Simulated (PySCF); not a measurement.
Constitutional and geometric isomers with formula C5H8. Gas-phase values, no solvent. One relaxed conformer stands for each flexible species; it need not be the lowest. Strings in code marks are SMILES.

The four lowest singlet excitations (Tamm–Dancoff). The numbers are results of PBE-D3(BJ)/def2-TZVP // B3LYP-D3(BJ)/def2-TZVP (PySCF), not measurements. Excitations are Tamm–Dancoff values on a coarser integration grid. The basis has no diffuse functions, so Rydberg states are missing or too high.

```tsv
state	energy (eV)	wavelength (nm)	oscillator strength
S1	5.87	211	0.721
S2	6.32	196	0.001
S3	6.44	193	0.001
S4	6.46	192	0.284
```

Q: Identify which member gives these states.
A. `C[C@@H]1C=CC1`
B. `C=C1CCC1`
C. `C=C/C=C\C` (C–C–C–C torsion 180°)
D. `CC=C1CC1`

A: C, `C=C/C=C\C` (C–C–C–C torsion 180°)
